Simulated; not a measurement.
Q: All-electron atom: the plutonium ion Pu15+ in [Xe] 4f14 5d10 6s1. Method: scalar-relativistic Kohn-Sham, r2SCAN, spin-polarised, spherical densities, finite nucleus; open shells are filled with parallel spins first (spin-orbit coupling, left out, can overturn this in heavy ions); meta-GGA in the generalised Kohn-Sham scheme; Fermi nuclear charge, rms radius 5.8948 fm; computed with a radial shooting solver on a logarithmic mesh with Libxc functionals. Some entries of the table are withheld. Estimate them.

orbital,occ.,eigenvalue (eV),r(max) (bohr)
1s up,1,-122582.0,0.007815
1s down,1,-122581.8,0.007815
2s up,1,-23366.72,0.04671
2s down,1,-23366.67,0.04671
2p up,3,-19322.05,0.04015
2p down,3,-19321.99,0.04015
3s up,1,-6157.535,0.1323
3s down,1,-6157.463,0.1323
3p up,3,-5036.555,0.1356
3p down,3,-5036.481,0.1356
3d up,5,-4091.000,0.1111
3d down,5,-4090.925,0.1111
4s up,1,-1794.664,0.2943
4s down,1,-1794.487,0.2943
4p up,3,-1427.049,0.3152
4p down,3,-1426.857,0.3152
4d up,5,-1065.603,0.3181
4d down,5,-1065.389,0.3181
4f up,7,-687.7075,0.2755
4f down,7,-687.5053,0.2755
5s up,1,-602.2901,0.6067
5s down,1,-601.9561,0.6070
5p up,3,(1),0.6715
5p down,3,(2),0.6715
5d up,5,-361.0261,0.7466
5d down,5,-360.2966,0.7457
6s up,1,-273.0529,1.182
6s down,0,-269.4813,1.178

A: 
(1) 5p up eigenvalue (eV): -485.1306
(2) 5p down eigenvalue (eV): -484.7583

Cost: the run behind this needed 0.26 s of wall time on one thread (processor not recorded).
